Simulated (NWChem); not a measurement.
```
          SMILES  formula  geometry optimised at
-  -------------  -------  ---------------------
A  [NH](C)[AlH2]   CH6AlN          PBE0/def2-SVP
B            BNC    CH6BN          PBE0/def2-SVP
C        CO[Se]C  C2H6OSe          PBE0/def2-SVP
D    C[NH][InH2]   CH6InN          PBE0/def2-SVP
```

**Question.** Rank by vertical ionisation energy (ΔSCF), lowest first, as NWChem gives it at B3LYP/def2-SVP; def2 core potentials past Kr. Flexible species stand in one conformer each, which need not be the lowest.

**Answer.** D (8.24 eV), C (8.55 eV), A (9.03 eV), B (10.20 eV)
